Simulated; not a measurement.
Program: an electronic-structure code.

input.yaml

```yaml
crystal:
  periodic: [false, false, false]
  atoms:
    - { symbol: B, position_ang: [-1.558495, -0.131671, 1.585186] }
    - { symbol: C, position_ang: [-0.337752, -0.464643, 0.65506] }
    - { symbol: F, position_ang: [-1.864967, -0.972054, 2.576969] }
    - { symbol: "N", position_ang: [0.024454, 0.590818, -0.278581] }
    - { symbol: Ge, position_ang: [1.43451, 0.343533, -1.456167] }
    - { symbol: H, position_ang: [-2.277493, 0.848529, 1.450123] }
    - { symbol: H, position_ang: [-0.578925, -1.464021, 0.186129] }
    - { symbol: H, position_ang: [0.525031, -0.702208, 1.324821] }
    - { symbol: H, position_ang: [-0.795265, 1.030222, -0.710043] }
    - { symbol: H, position_ang: [1.505713, 1.614508, -2.339939] }
    - { symbol: H, position_ang: [2.718365, 0.178195, -0.600526] }
    - { symbol: H, position_ang: [1.281625, -0.926208, -2.359032] }
basis:
  gaussian: { orbitals: def2-SVP }
hamiltonian:
  xc: pbe
  dispersion: d4
neb:
  order_check: false
  images: 4
  f_tol: 0.05
  max_iterations: 8
  climbing: false
  final_atoms:
    - { symbol: B, position_ang: [-1.47572087, -0.05078711, 1.54553611] }
    - { symbol: C, position_ang: [-0.26634185, -0.49975462, 0.64770034] }
    - { symbol: F, position_ang: [0.88264818, -0.82024846, 1.33900558] }
    - { symbol: "N", position_ang: [0.13639909, 0.40665019, -0.44850195] }
    - { symbol: Ge, position_ang: [1.46625663, -0.56601548, -1.89210786] }
    - { symbol: H, position_ang: [-2.42838635, 0.47460787, 1.00204175] }
    - { symbol: H, position_ang: [-1.50461468, -0.32490435, 2.72561545] }
    - { symbol: H, position_ang: [-0.63291426, -1.4379793, 0.12967918] }
    - { symbol: H, position_ang: [-0.69354315, 0.69339983, -0.98742891] }
    - { symbol: H, position_ang: [2.75118219, 0.04975558, -1.14950144] }
    - { symbol: H, position_ang: [0.55364814, 1.26904797, -0.06462274] }
    - { symbol: H, position_ang: [1.28818792, 0.75122789, -2.81341551] }
  initial_path:
    images:
      - { positions_ang: [[-1.558495, -0.131671, 1.585186], [-0.337752, -0.464643, 0.65506], [-1.864967, -0.972054, 2.576969], [0.024454, 0.590818, -0.278581], [1.43451, 0.343533, -1.456167], [-2.277493, 0.848529, 1.450123], [-0.578925, -1.464021, 0.186129], [0.525031, -0.702208, 1.324821], [-0.795265, 1.030222, -0.710043], [1.505713, 1.614508, -2.339939], [2.718365, 0.178195, -0.600526], [1.281625, -0.926208, -2.359032]] }
      - { positions_ang: [[-1.55690338, -0.24156958, 1.49886287], [-0.26272588, -0.3671931, 0.67696412], [-0.89697065, -0.31116709, 2.13169187], [-0.05665717, 0.46075748, -0.43678532], [1.44325203, 0.34914499, -1.45078715], [-2.3900569, 0.48642182, 1.16711402], [-1.01861606, -1.17389366, 1.10190499], [0.46844346, -0.90475169, 1.0851473], [-0.78237657, 0.447094, -0.90118671], [1.82876509, 1.53328995, -1.65988041], [1.98872295, -0.09359487, -0.60541975], [1.31192409, -0.23953824, -2.57362585]] }
      - { positions_ang: [[-1.55531177, -0.35146816, 1.41253975], [-0.18769976, -0.26974321, 0.69886825], [0.07102569, 0.34971983, 1.68641475], [-0.13776833, 0.33069696, -0.59498964], [1.45199406, 0.35475699, -1.44540729], [-2.50262081, 0.12431463, 0.88410504], [-1.45830712, -0.88376632, 2.01768099], [0.41185593, -1.10729539, 0.8454736], [-0.76948813, -0.13603399, -1.09233042], [2.15181718, 1.45207189, -0.97982182], [1.25908089, -0.36538475, -0.61031349], [1.34222318, 0.44713153, -2.78821969]] }
      - { positions_ang: [[-1.53875694, -0.33529139, 1.40460977], [-0.17341773, -0.27676553, 0.69739632], [0.62054873, 0.38008093, 1.43882206], [-0.11537931, 0.29386339, -0.62897383], [1.45834338, 0.17284729, -1.53259547], [-2.53279948, 0.04953041, 0.79448879], [-1.64344506, -0.65594299, 2.52557828], [0.18026687, -1.25444965, 0.60644523], [-0.74914376, -0.20339843, -1.1478076], [2.40091102, 1.13912141, -0.74173431], [0.82613752, -0.14721415, -0.50313284], [1.34353576, 0.78261871, -2.87909639]] }
      - { positions_ang: [[-1.5072389, -0.19303925, 1.47507294], [-0.21987979, -0.38826008, 0.67254833], [0.75159846, -0.22008376, 1.38891382], [0.01050989, 0.35025679, -0.53873789], [1.4623, -0.19658409, -1.71235166], [-2.48059291, 0.26206914, 0.89826527], [-1.57402987, -0.49042367, 2.62559686], [-0.22632369, -1.34621448, 0.36806221], [-0.72134346, 0.2450007, -1.06761826], [2.57604661, 0.5944385, -0.94561788], [0.68989283, 0.56091691, -0.28387779], [1.31586184, 0.7669233, -2.84625595]] }
      - { positions_ang: [[-1.47572087, -0.05078711, 1.54553611], [-0.26634185, -0.49975462, 0.64770034], [0.88264818, -0.82024846, 1.33900558], [0.13639909, 0.40665019, -0.44850195], [1.46625663, -0.56601548, -1.89210786], [-2.42838635, 0.47460787, 1.00204175], [-1.50461468, -0.32490435, 2.72561545], [-0.63291426, -1.4379793, 0.12967918], [-0.69354315, 0.69339983, -0.98742891], [2.75118219, 0.04975558, -1.14950144], [0.55364814, 1.26904797, -0.06462274], [1.28818792, 0.75122789, -2.81341551]] }
  n_images: 5
```

Launched with:

```bash
$ dft run input.yaml --threads 2 --pin off --max-ram 3072MiB --backend cpu --events-out ev --progress --plain --runs-dir out
```

Question: Does this input run?

Answer: The input was rejected before any iteration.

```
Error: YAML parse error: error: line 48 column 3: unknown field `n_images`, expected one of images, spring, climbing, order_check, relax_end_points, f_tol, exx_force_gate, max_iterations, max_displacement, density_extrapolation, optimiser, initial_path, freeze_fraction, magnetization_jump, magnetization_bend, levels_near_fermi, parallel_images, constraints, final_atoms
  --> <input>:48:3
   |
46 |       - { positions_ang: [[-1.5072389, -0.19303925, 1.47507294], [-…
47 |       - { positions_ang: [[-1.47572087, -0.05078711, 1.54553611], […
48 |   n_images: 5
   |   ^ unknown field `n_images`, expected one of images, spring, climbing, order_check, relax_end_points, f_tol, exx_force_gate, max_iterations, max_displacement, density_extrapolation, optimiser, initial_path, freeze_fraction, magnetization_jump, magnetization_bend, levels_near_fermi, parallel_images, constraints, final_atoms
```

The PBE-D4/def2-SVP path search behind this (12 atoms in its input) lasted 0.04 s of wall time on 2 threads of AMD EPYC 9R14 (Zen 4). The host was shared with other jobs. The program was a development build.
